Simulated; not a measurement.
Energy profile

The step: C₂H₁₀Si₂ (CC[SiH2][SiH3]) → Si₂H₆ ([SiH3][SiH3]) + C₂H₄ (C=C); bonds formed: Si1–H4; bonds broken: Si1–C2, C3–H4 (atoms numbered as in the saddle structure below).

Si1  (-0.197, 0.367, 1.149)
C2  (0.106, -1.438, -0.114)
C3  (1.367, -0.843, -0.235)
H4  (1.267, 0.590, 0.488)
H5  (0.439, -0.514, 2.169)
H6  (-1.059, 1.172, 2.127)
Si7  (-1.120, 1.309, -0.790)
H8  (-0.036, -2.256, 0.581)
H9  (-0.566, -1.433, -0.964)
H10  (1.654, -0.375, -1.171)
H11  (2.180, -1.158, 0.408)
H12  (-0.336, 0.970, -2.012)
H13  (-2.515, 0.818, -0.985)
H14  (-1.185, 2.791, -0.650)
(Å)

Electronic energies by CCSD(T) at an estimated basis limit (MP2 extrapolated from triple and quadruple zeta, plus CCSD(T) − MP2 in triple zeta), on PBE0-D4/def2-TZVP structures; C2H10Si2, singlet; no counterpoise correction. Basis: def2-TZVPP and def2-QZVPP; cores frozen in the correlated methods. Extrapolation: Hartree–Fock as exp(−7.88 √X), correlation as X^−2.97.

(1) Give the profile in eV, counted from the start structure. (Judge from chemistry; the value comes from the calculation.)

T1 diagnostic: at most 0.017.

## Answers

(1) By the calculation:
```csv
point,eV
start structure,0.000
saddle,3.541
end structure,1.327
"separated: Si2H6 (linked as [SiH3][SiH3]; Si1, H4, H5, H6, Si7, H12, H13, H14; singlet) + C2H4 (linked as [CH2][CH2]; C2, C3, H8, H9, H10, H11; singlet)",1.400
```

For scale, one of the runs: CCSD(T)/def2-TZVPP, 286 basis functions, launched by `dft run in.yaml --threads 8 --pin off --events-out ev --progress --plain --max-ram 19148MiB`. Time: 48 s of wall clock on 8 CPU threads of an Intel Xeon Platinum 8488C; the host was shared. Peak host memory: 8.2 GiB.
